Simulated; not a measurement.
Ideal-gas functions of `[NH2][Sn]([OH])([F])[SH]` at 298.15 K and 1 bar, from a frequency run at PBE0-D4/def2-TZVP.

Molar mass 203.81 g/mol, point group C1 (symmetry number 1), electronic degeneracy 1, moments of inertia 177.622, 287.241, 303.982 u Å². Harmonic wavenumbers (cm⁻¹, unscaled): 58, 120, 130, 143, 164, 175, 200, 225, 372, 515, 603, 649, 667, 722, 850, 886, 1559, 2705, 3553, 3656, 3891.

Use S(trans) = R[1.5 ln M + 2.5 ln T − 1.1517]; rotational temperatures θ = 24.2544 K / I; S(rot) = R[ln(√π/σ · √(T³/θAθBθC)) + 1.5]; for each mode x = 1.438777 ν̃/T, S = R[x/(eˣ − 1) − ln(1 − e⁻ˣ)] and H = RT x/(eˣ − 1); 1 cm⁻¹ = 0.0119627 kJ/mol; R = 8.31446 J/(mol·K).

Q: By hand: the entropy, in J/(mol·K).

A: Translation 175.2. Rotation: θ = 0.1366, 0.0844, 0.0798 K, giving 117.4. Vibration, mode by mode: 18.93, 12.97, 12.33, 11.56, 10.47, 9.96, 8.92, 8.03, 4.48, 2.60, 1.86, 1.56, 1.45, 1.18, 0.71, 0.62, 0.04, 0.00, 0.00, 0.00, 0.00, in all 107.7. Electronic 0.0. Sum 400.3 J/(mol·K).

Q: By hand: H − E and G − E in kJ/mol, counted from the electronic energy.

A: Zero-point energy ½ × 21843 × 0.0119627 = 130.7; thermal vibration 16.7; translation, rotation and pV give 4 RT = 9.9. H − E = 157.3 kJ/mol, and G − E = 157.3 − 298.15 × 400.3/1000 = 38.0 kJ/mol.

Vibration gives 27 % of the entropy, 55.8 J/(mol·K) of it from the modes under 150 cm⁻¹: soft modes count most, and the harmonic formula is weakest for them. The sum counts one conformer and one mirror image; others add a mixing term.

Wall times of runs on this molecule (9 atoms): PBE0-D4/def2-TZVP relaxation, 73 s; PBE0-D4/def2-TZVP vibrational analysis, 2.4 min. They ran on 4 threads of Arm Neoverse V1. The hosts were shared, and the program was a development build.
